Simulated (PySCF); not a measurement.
Predicted microwave data (PBE0/pcSseg-1 in PySCF (dipole) on a GFN2-xTB geometry, gas phase) for one isomer of C6H9NO:

- Rotational constants: A = 5702, B = 837.5, C = 796.3 MHz
- Dipole components: |μa| = 1.87 D, |μb| = 1.61 D, |μc| = 2.52 D
- Inertial defect: -57.38 u·Å²
- κ: -0.98

Problem. Which structure is it? (One computed conformer of each.)
A. `[CH:1]#[C:2][C:3](=[O:4])[N:5]([CH3:6])[CH2:7][CH3:8]` with C2–C3–N5–C6 -178°, C3–N5–C7–C8 -90°
B. `[CH3:1][C@@H:2]1[CH2:3][CH2:4][C@@H:5]([C:6]#[N:7])[O:8]1` with C1–C2–C3–C4 -152°, C2–C3–C4–C5 15°, C3–C4–C5–C6 -113°, C4–C5–O8–C2 -29°
C. `[CH:1]#[C:2][CH2:3][CH2:4][CH2:5][NH:6][CH:7]=[O:8]` with C2–C3–C4–C5 65°, C3–C4–C5–N6 -176°, C4–C5–N6–C7 -107°, C5–N6–C7–O8 -3°
D. `[CH3:1][CH2:2][CH2:3][c:4]1[cH:5][cH:6][n:7][o:8]1` with C1–C2–C3–C4 -63°, C2–C3–C4–C5 -70°

Solution. C. It is C#CCCCNC=O, a near-prolate asymmetric top, point group C1. The candidates at the same level (rigid rotor, commonest isotopes):

```
                 SMILES  A (MHz)  B (MHz)  C (MHz)  μa (D)  μb (D)  μc (D)  Δ (u·Å²)  point group                        rotor
             C#CCCCNC=O     5702    837.5    796.3    1.87    1.61    2.52    -57.38           C1  near-prolate asymmetric top
C[C@@H]1CC[C@@H](C#N)O1     3902     1520     1291    3.22    2.66    0.62    -70.65           C1               asymmetric top
             CCCc1ccno1     4480     1373     1297    2.01    2.56    0.70    -91.27           C1  near-prolate asymmetric top
         C#CC(=O)N(C)CC     2529     1947     1205    2.38    3.25    0.91    -40.10           C1               asymmetric top
```

`C#CC(=O)N(C)CC` has B 132 % too high; `CCCc1ccno1` has B 64 % too high; `C[C@@H]1CC[C@@H](C#N)O1` has B 81 % too high. No structure here is proved a minimum.

Cost: 4 timed runs behind this (PBE0/pcSseg-1 NMR shielding; inputs of 17 atoms) needed 23 to 59 s of wall time each, on one thread of Intel Xeon at 2.7 GHz (where recorded). Some hosts were shared with other jobs.
